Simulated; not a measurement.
Correlation energies from several functionals, in hartree. Species: Kr3+ [Ar] 3d10 4s2 4p3; Ra81+ [He] 2s2 2p3; Tl3+ [Xe] 4f14 5d10. Calculated with a radial shooting solver on a logarithmic mesh with Libxc functionals: non-relativistic Kohn-Sham, PBE, spin-polarised, spherical densities, point nucleus. Every spin shell is full or empty, so the densities are truly spherical. Functionals are evaluated on that one density, not self-consistently.

| functional | Kr3+ | Ra81+ | Tl3+ |
|---|---|---|---|
| PW92 | -3.0856 | -0.95403 | -8.3075 |
| Wigner | -1.6971 | -0.30193 | -4.2510 |
| PBEsol | -1.8655 | -0.28771 | -5.4704 |
| LYP | -1.6224 | -0.29751 | -4.3066 |
| OP (B88) | -1.5618 | -0.30191 | -4.2396 |
| revTPSS | -1.6551 | -0.24069 | -4.9296 |
| SCAN | -1.6334 | -0.24327 | -4.9034 |
| B95 | -1.9797 | -0.44965 | -6.0845 |
| Tao-Mo | -1.5580 | -0.20499 | -4.7870 |

Timing: 3 timed runs behind this needed 0.13 to 0.39 s of wall time each, on one thread (processor not recorded).
